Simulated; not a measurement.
All-electron atom: U2+ in [Rn] 5f3 7p1 (not the ground configuration).

All-electron calculation, Dirac Kohn-Sham, PBE, spin-unpolarised, spherical densities, finite nucleus; open shells fill j = l - 1/2 first; Fermi nuclear charge, rms radius 5.8571 fm. Program: a radial shooting solver on a logarithmic mesh with Libxc functionals.

Energy parts (hartree):
part                       energy
total                 -28064.0994
kinetic                34315.1849
electron-nucleus      -72322.8131
Hartree                10421.4916
exchange-correlation    -477.9628

Orbitals (lengths in bohr, moments of r in powers of bohr; <r^-3> diverges for s and p1/2):
orbital,occ.,eigenvalue (hartree),<r^-3>,<r^4>,<r^2>
1s1/2,2,-4250.451,-,1.964e-07,0.0002621
2s1/2,2,-794.3427,-,0.00002664,0.003861
2p1/2,2,-766.8118,-,0.00001520,0.002657
2p3/2,4,-626.1839,35330,0.00002871,0.003822
3s1/2,2,-200.9315,-,0.0009473,0.02497
3p1/2,2,-188.2254,-,0.0008021,0.02241
3p3/2,4,-155.8264,8763,0.001275,0.02853
3d3/2,4,-135.3926,1559,0.0008071,0.02141
3d5/2,6,-128.8165,1200,0.0009216,0.02304
4s1/2,2,-51.60260,-,0.01924,0.1158
4p1/2,2,-45.84100,-,0.01957,0.1155
4p3/2,4,-37.39541,2310,0.02983,0.1430
4d3/2,4,-28.13577,385.4,0.03136,0.1425
4d5/2,6,-26.58180,288.7,0.03524,0.1513
4f5/2,6,-14.41604,71.15,0.03777,0.1453
4f7/2,8,-14.01128,66.59,0.03998,0.1496
5s1/2,2,-11.88513,-,0.3497,0.4993
5p1/2,2,-9.64464,-,0.4206,0.5427
5p3/2,4,-7.65006,543.4,0.6475,0.6728
5d3/2,4,-4.35468,74.67,1.112,0.8571
5d5/2,6,-4.05905,55.13,1.266,0.9137
5f5/2,3,-0.69325,5.883,12.79,2.465
5f7/2,0,-0.66171,5.354,14.41,2.605
6s1/2,2,-2.31075,-,8.346,2.418
6p1/2,2,-1.66080,-,13.29,3.011
6p3/2,4,-1.32840,87.60,22.12,3.876
7p1/2,1,-0.44870,-,484.1,18.47
7p3/2,0,-0.39855,13.84,712.3,22.54

The highest occupied level is 7p1/2 at -12.210 eV. The configuration is held as typed, so some empty levels lie below it. The density falls to 0.001 e/bohr^3 at r = 4.66 bohr. Summed over all electrons, <r^2> = 70.96 bohr^2, which gives a Langevin (diamagnetic) susceptibility term of -56.2 x 10^-6 cm^3/mol. The electron density at the nucleus is 6.135e+06 e/bohr^3.

Run on one thread of a shared host, so times are rough (Arm Neoverse N1): 0.28 s of CPU time, 0.28 s wall, 16 iterations on 2338 mesh points.
